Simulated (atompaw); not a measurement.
# PBEsol PAW (atompaw) dataset for erbium (Er), scalar-relativistic all-electron reference.

Er (Z = 68), PAW, made with atompaw 4.2.0.5 (PBEsol, scalar-relativistic). Core [Kr] 4d10 4f11, reference 5s2 5p6 5d1 6s2 6p0. Waves: 5s (bound): rc 2.30 bohr; 6s (bound): rc 2.45 bohr; 5p (bound): rc 2.05 bohr; 6p (bound, empty): rc 2.45 bohr; 5d (bound): rc 2.45 bohr; 5d channel at 0.7 Ry: rc 2.45 bohr. Local part: vpsmatchnc scheme with l = 3 at 0 Ry, radius 2.15 bohr. Core correction: smooth core density matched at 1.75 bohr. Augmentation charge: sinc compensation charge, radius 1.95 bohr; PAW radius 2.45 bohr; waves and projectors: custom rrkj gramschmidtortho.

All-electron outer shells of the reference configuration (PBEsol, scalar-relativistic, ld1.x):

```csv
shell,level (eV),outermost node (bohr),outermost maximum (bohr)
4d,-172.49,0.25,0.51
5s,-56.05,0.60,1.10
5p,-29.77,0.65,1.26
4f,-9.51,–,0.51
6s,-4.43,1.49,3.18
5d,-2.11,0.73,1.88
6p,-1.31,1.81,4.40
```

Q: Does the generator finish with these settings?

A: No. atompaw 4.2.0.5 stopped with "atompaw: The overlap operator has at least one negative eigenvalue!": the overlap operator built from these waves and projectors is not positive definite.

Time and hardware: the atompaw run behind this lasted 28 s of wall time on one thread (processor not recorded).
